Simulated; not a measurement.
Cr(mesitylene)(CO)3 (C₁₂H₁₂CrO₃). Charge 0, multiplicity 1. Geometry r2SCAN-D4/def2-SVP; atoms count from 1.

```xyz
28

C    -1.735    0.331    2.444
C    -1.188    0.193    1.053
C    -0.799    1.342    0.313
C    -0.264    1.222   -0.997
C     0.159    2.442   -1.762
C    -0.161   -0.069   -1.584
C    -0.542   -1.232   -0.863
C    -0.413   -2.591   -1.487
C    -1.075   -1.087    0.447
C     2.298    1.021   -0.013
C     1.995   -1.522    0.160
C     1.336   -0.015    2.130
Cr    0.892   -0.082    0.361
O     3.174    1.739   -0.268
O     2.676   -2.451    0.014
O     1.590    0.031    3.263
H    -1.509   -0.556    3.052
H    -1.317    1.211    2.951
H    -2.831    0.448    2.406
H    -0.850    2.327    0.785
H     0.966    2.209   -2.470
H     0.512    3.233   -1.086
H    -0.695    2.840   -2.336
H     0.282   -0.173   -2.577
H     0.425   -2.625   -2.196
H    -0.250   -3.365   -0.724
H    -1.336   -2.842   -2.036
H    -1.339   -1.979    1.021
```

Single mean-field runs in def2-TZVP are fitted with def2-universal-jkfit. The restricted singlet is unstable towards broken spin symmetry in Hartree–Fock (as tested in another run); at PBE0-D4/def2-TZVP this wasn't settled.

Estimate the Mulliken populations from the PBE0/def2-TZVP orbitals of the program.


```
atom  charge (e)  d electrons
  C1       -0.45            –
  C2        0.28            –
  C3       -0.29            –
  C4        0.28            –
  C5       -0.45            –
  C6       -0.29            –
  C7        0.28            –
  C8       -0.45            –
  C9       -0.29            –
 C10        0.06            –
 C11        0.06            –
 C12        0.06            –
Cr13       -0.04         5.14
 O14       -0.17            –
 O15       -0.17            –
 O16       -0.17            –
 H17        0.15            –
 H18        0.15            –
 H19        0.15            –
 H20        0.14            –
 H21        0.15            –
 H22        0.15            –
 H23        0.15            –
 H24        0.14            –
 H25        0.15            –
 H26        0.15            –
 H27        0.15            –
 H28        0.14            –
```
Mulliken values depend strongly on the basis.

And the Mayer bond orders between heavy atoms (over 0.3)?

C2–Cr13 0.34 (2.21 Å); C3–Cr13 0.37 (2.21 Å); C4–Cr13 0.34 (2.21 Å); C6–Cr13 0.37 (2.21 Å); C7–Cr13 0.34 (2.21 Å); C9–Cr13 0.37 (2.21 Å); C10–Cr13 1.15 (1.83 Å); C11–Cr13 1.15 (1.83 Å); C12–Cr13 1.15 (1.83 Å); C1–C2 0.96 (1.50 Å); C2–C3 1.19 (1.42 Å); C2–C9 1.19 (1.42 Å); C3–C4 1.19 (1.42 Å); C4–C5 0.96 (1.50 Å); C4–C6 1.19 (1.42 Å); C6–C7 1.19 (1.42 Å); C7–C8 0.96 (1.50 Å); C7–C9 1.19 (1.42 Å); C10–O14 2.15 (1.16 Å); C11–O15 2.15 (1.16 Å); C12–O16 2.15 (1.16 Å).
